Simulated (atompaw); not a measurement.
PBE PAW (atompaw) dataset for U (Z = 92), scalar-relativistic all-electron reference.

The input file (atompaw 4.2.0.5):

```
U 92
GGA-PBE scalarrelativistic loggrid 2001 logderivrange -6 5 276
7 7 6 5 0 0
7 1 0
6 2 2
5 3 2
0 0 0
c
c
c
c
c
v
v
c
c
c
c
v
v
c
c
c
v
c
v
3
3.00 2.90 2.80 2.65
n
n
y
0.8
n
y
4.45
n
custom rrkj gramschmidtortho sinc
bessel
2.65
3.00
3.00
2.65
3.00
3.00
3.00
3.00
PWSCFOUT
UPFDX 0.0125d0 UPFXMIN -7.d0 UPFZMESH 92.d0
END
```

Command:

```bash
atompaw < U.input > U.log
```

Output (summary file):

```
Completed calculations for U (AE)

 Exchange-correlation type: GGA, Perdew-Burke-Ernzerhof

 Radial integration grid is logarithmic
 r0 =   7.5405733E-05 h =   6.9373274E-03   n =      2001 rmax =   8.0000000E+01

 Scalar relativistic calculation

 AEatom converged in  35 iterations
   nz     =  92.00
   delta  =       1.681435313925E-15

 All Electron Orbital energies:
  n  l      occupancy      energy
  1  0      2.0000000E+00 -8.5343073E+03
  2  0      2.0000000E+00 -1.5959534E+03
  3  0      2.0000000E+00 -4.0321947E+02
  4  0      2.0000000E+00 -1.0301741E+02
  5  0      2.0000000E+00 -2.3147886E+01
  6  0      2.0000000E+00 -3.7212403E+00
  7  0      2.0000000E+00 -3.3746586E-01
  2  1      6.0000000E+00 -1.3249623E+03
  3  1      6.0000000E+00 -3.2803640E+02
  4  1      6.0000000E+00 -7.8472122E+01
  5  1      6.0000000E+00 -1.5563602E+01
  6  1      6.0000000E+00 -1.8597306E+00
  7  1      0.0000000E+00 -8.9712996E-02
  3  2      1.0000000E+01 -2.6306053E+02
  4  2      1.0000000E+01 -5.3847432E+01
  5  2      1.0000000E+01 -7.5885290E+00
  6  2      2.0000000E+00 -2.2802763E-01
  4  3      1.4000000E+01 -2.7749574E+01
  5  3      2.0000000E+00 -4.6624729E-01

 Total energy
   Total                    :   -55957.96772842355858

 ---
 Completed calculations for U (SC)

 Exchange-correlation type: GGA, Perdew-Burke-Ernzerhof

 Radial integration grid is logarithmic
 r0 =   7.5405733E-05 h =   6.9373274E-03   n =      2001 rmax =   8.0000000E+01

 Scalar relativistic calculation

 SCatom converged in   4 iterations
   nz     =  92.00
   delta  =       5.145029523671E-16

 Valence Electron Orbital energies:
  n  l      occupancy      energy
   6  0      2.0000000E+00 -3.7212403E+00
   7  0      2.0000000E+00 -3.3746586E-01
   6  1      6.0000000E+00 -1.8597306E+00
   7  1      0.0000000E+00 -8.9713002E-02
   6  2      2.0000000E+00 -2.2802763E-01
   5  3      2.0000000E+00 -4.6624729E-01

 Total energy
   Total                    :   -55957.96772841980419
   Valence                  :    -1027.76633094600152

 PAW parameters:
       lmax =            3
         rc =    3.0061092232255393
        irc =         1528
   rc_shape =    2.9036225229734991
    rc_vloc =    2.8046297943249847
    rc_core =    2.6532130996965644
   Vloc: truncated form - Vps(r)=A.sin(qr)/r for r<rc
   Projector type: RRKJ pseudization + Gram-Schmidt ortho.
   Sinc^2 compensation charge shape zeroed at   2.9036E+00

 Number of basis functions     8
 No.   n  nodes  l      Energy         Cp coeff         Occ
  1    6    5    0   -0.3721240E+01  0.1000000E+01  0.2000000E+01
  2    7    6    0   -0.3374659E+00  0.6928415E+00  0.2000000E+01
  3    6    4    1   -0.1859731E+01  0.1000000E+01  0.6000000E+01
  4    7    5    1   -0.8971300E-01  0.6281890E+00  0.0000000E+00
  5    6    3    2   -0.2280276E+00  0.1000000E+01  0.2000000E+01
  6  999    4    2    0.8000000E+00  0.7737418E-01  0.0000000E+00
  7    5    1    3   -0.4662473E+00  0.1000000E+01  0.2000000E+01
  8  999    2    3    0.4450000E+01 -0.4189026E-01  0.0000000E+00

 Eigenvalues of overlap operator (in the basis of projectors):
    1        5.07817281E-03
    2        1.51316579E-01
    3        3.90356420E-01
    4        2.48875946E+00
    5        4.24029894E+00
    6        1.11591715E+01
    7        1.13275122E+01
    8        2.90949406E+02

 Orbital leakage outside PAW augmentation regions
   orb  is_core?  %out_of_sphere
   1 0    T           0.00
   2 0    T           0.00
   3 0    T           0.00
   4 0    T           0.00
   5 0    T           0.00
   6 0    F           0.45
   7 0    F          75.17
   2 1    T           0.00
   3 1    T           0.00
   4 1    T          -0.00
   5 1    T           0.00
   6 1    F           3.70
   7 1    F          94.71
   3 2    T           0.00
   4 2    T          -0.00
   5 2    T           0.00
   6 2    F          42.37
   4 3    T           0.00
   5 3    F           2.81

 Summary of PAW energies
   Total valence energy     :  -1027.76633224686134
   Smooth energy            :     25.96736913472175
   One center               :  -1053.73370138158316
   Smooth kinetic           :     16.53018333950848
   Vloc energy              :     12.48383295386639
   Smooth exch-corr         :     -9.29605707005966
   One-center xc            :   -933.90271639941477
```

The run took about 14 s on one core of a shared server CPU.
